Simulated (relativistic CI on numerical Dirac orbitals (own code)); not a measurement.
Method of calculation: Dirac-Coulomb-Breit CI, orbitals from a KLI potential per configuration, a model potential for QED, unscaled Slater integrals (own radial code, finite nucleus).

Configuration list (outside the closed core [Ar] 3d10 4s2): 4p6.4d10.4f14, 4p6.4d10.4f13.5s, 4p6.4d10.4f12.5s2, 4p6.4d10.4f13.5p, 4p6.4d10.4f12.5s.5p, 4p6.4d9.4f14.5s, 4p6.4d9.4f13.5s2, 4p6.4d10.4f13.5d, 4p6.4d10.4f12.5s.5d, 4p6.4d10.4f12.5p2, 4p6.4d9.4f13.5s.5p, 4p6.4d9.4f14.5p, 4p6.4d10.4f13.5f, 4p6.4d10.4f12.5p.5d, 4p6.4d8.4f14.5s2, 4p6.4d10.4f13.6s, 4p6.4d10.4f13.5g, 4p6.4d9.4f13.5s.5d, 4p6.4d9.4f13.5p2, 4p6.4d10.4f12.5d2, 4p5.4d10.4f13.5s2, 4p6.4d9.4f14.5d, 4p6.4d10.4f13.6p, 4p6.4d8.4f14.5s.5p, 4p5.4d10.4f14.5s, 4p6.4d9.4f13.5p.5d, 4p6.4d10.4f13.6d, 4p5.4d10.4f13.5s.5p, 4p6.4d9.4f14.5f, 4p6.4d10.4f13.6f, 4p6.4d8.4f14.5s.5d, 4p6.4d8.4f14.5p2, 4p6.4d9.4f13.5d2, 4p5.4d9.4f14.5s2, 4p6.4d10.4f13.7s, 4p6.4d9.4f14.6s. Levels of other configurations are missing.

At this charge energies of transitions that change n are usually good to better than 1 %, and those within a shell (Δn = 0) to a few per cent.

Outline of the computed level scheme of Fl LV. Lowest level of each configuration: 4p6.4d10.4f14 1S_0 at 0.000 eV; 4p6.4d10.4f13.5s 3F°_4 at 423.549 eV; 4p6.4d10.4f13.5p 3D_3 at 542.234 eV; 4p6.4d10.4f12.5s2 3H_6 at 860.075 eV; 4p6.4d10.4f12.5s.5p 5G°_6 at 965.451 eV; 4p6.4d9.4f14.5s 3D_3 at 971.336 eV.

Some strong electric-dipole decays among the lowest 45 levels: 4p6.4d9.4f14.5s 1D_2 → 4p6.4d10.4f13.5s 1F°_3 (6.2e+12 s⁻¹); 4p6.4d9.4f14.5s 3D_3 → 4p6.4d10.4f13.5s 3F°_4 (5.6e+12 s⁻¹); 4p6.4d10.4f13.5p 3G_5 → 4p6.4d10.4f13.5s 3F°_4 (4.7e+12 s⁻¹); 4p6.4d10.4f13.5p 3G_4 → 4p6.4d10.4f13.5s 3F°_3 (4.7e+12 s⁻¹); 4p6.4d10.4f13.5p 3D_1 → 4p6.4d10.4f13.5s 3F°_2 (4.3e+12 s⁻¹); 4p6.4d10.4f13.5p 1D_2 → 4p6.4d10.4f13.5s 1F°_3 (4.0e+12 s⁻¹); 4p6.4d10.4f13.5p 3F_2 → 4p6.4d10.4f13.5s 3F°_2 (3.7e+12 s⁻¹); 4p6.4d10.4f13.5p 1F_3 → 4p6.4d10.4f13.5s 1F°_3 (3.5e+12 s⁻¹).

LS names give the leading component of a level, which can be under half, so a name can repeat, a term be missing and a line seem to break the LS rules.

Timing: the run behind this took 5.1 s of wall time on one thread (processor not recorded).
